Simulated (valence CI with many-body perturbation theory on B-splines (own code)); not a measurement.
The numbers below are computed, except where a source is named.
**Basis-set convergence for Rn LXXIII**

Method: configuration interaction combined with many-body perturbation theory (CI+MBPT): four valence electrons over a frozen Dirac-Fock core [Ne], radial functions for each j: 9 s, 9 p, 8 d, 6 f, 3 g, 1 h, with the one-electron correlation potential Σ1 (screened to all orders), the two-electron term Σ2, the three-electron term Σ3, Breit, model QED; selected single and double excitations, second order for the rest, scaled by the run's own slope (own B-spline code, finite nucleus).

The last digits are not significant, and no measured levels were compared; by estimate large intervals hold to a few tenths of a per cent, small ones and those within an open d or f shell to about a per cent.

The reference run has the lowest level (3s^2 3p1/2^2) J=0 and an ionisation energy of 9609.61 eV. Its largest variational space holds 20000 state functions.

Levels are named by their leading jj configuration (3d3/2^4 stands for four electrons in 3d with j = 3/2), which in mixed levels can hold well under half, so a name can repeat and another be missing.

Changed runs:
A. basis 6 s, 6 p, 5 d, 3 f, 1 g
B. basis 5 s, 5 p, 4 d, 2 f

Excitation energies of the reference run in cm⁻¹, and shifts in cm⁻¹:

| Level | Reference | A | B |
| --- | --- | --- | --- |
| (3s^2 3p1/2 3p3/2) J=1 | 5901170 | -111 | -359 |
| (3s^2 3p1/2 3p3/2) J=2 | 5988570 | +21 | +76 |
| (3s 3p1/2^2 3p3/2) J=2 | 7655080 | -119 | -382 |
| (3s 3p1/2^2 3p3/2) J=1 | 7902620 | -24 | -54 |
| (3s^2 3p1/2 3d3/2) J=2 | 8048730 | +92 | +248 |
| (3s^2 3p1/2 3d3/2) J=1 | 8511630 | +354 | +1299 |
| (3s^2 3p1/2 3d5/2) J=2 | 9559510 | +145 | +481 |
| (3s^2 3p1/2 3d5/2) J=3 | 9578000 | +279 | +921 |
| (3s 3p1/2^2 3d3/2) J=1 | 9846880 | +24 | +48 |
| (3s 3p1/2^2 3d3/2) J=2 | 9921530 | +130 | +439 |
| (3s 3p1/2^2 3d5/2) J=3 | 11311700 | +133 | +337 |
| (3s 3p1/2^2 3d5/2) J=2 | 11449600 | +319 | +1078 |
| Ionisation energy (eV) | 9609.61 | -0.033 | -0.12 |

Timing: 3 timed runs behind this needed 11 to 32 s of wall time each, on one thread of Arm Neoverse V1. The hosts were shared with other jobs.
